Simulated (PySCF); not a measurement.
HBr, charge +1, doublet, at a GFN2-xTB geometry (a state made from the parent by changing its charge; the spin is typed, not shown lowest).

PySCF was given this input:
```python
from pyscf import gto, scf, dft, solvent

mol = gto.Mole()
mol.atom = '''
    Br   -0.00000000   -0.00000000   -0.04027681
    H     0.00000000    0.00000000    1.40968833
'''
mol.basis = '6-31g*'
mol.charge = 1
mol.spin = 1
mol.verbose = 4
mol.build()

mf = dft.UKS(mol)
mf.xc = 'pbe'
mf = mf.PCM()
mf.with_solvent.method = 'IEF-PCM'
mf.with_solvent.eps = 2.3741
mf.with_solvent.vdw_scale = 1.1
mf.kernel()
```

### Question
What does this run give for the Mulliken (on the basis functions themselves) charges in atom order, total energy, <S^2>, number of basis functions?

### Answer

```json
{
  "Mulliken (on the basis functions themselves) charges in atom order": "Br1 0.66, H2 0.34",
  "total_energy": "-2573.7034 Eh",
  "<S^2>": "0.752",
  "number_of_basis_functions": "34"
}
```

These values belong to the state on which the SCF converged, which isn't shown to be the lowest.
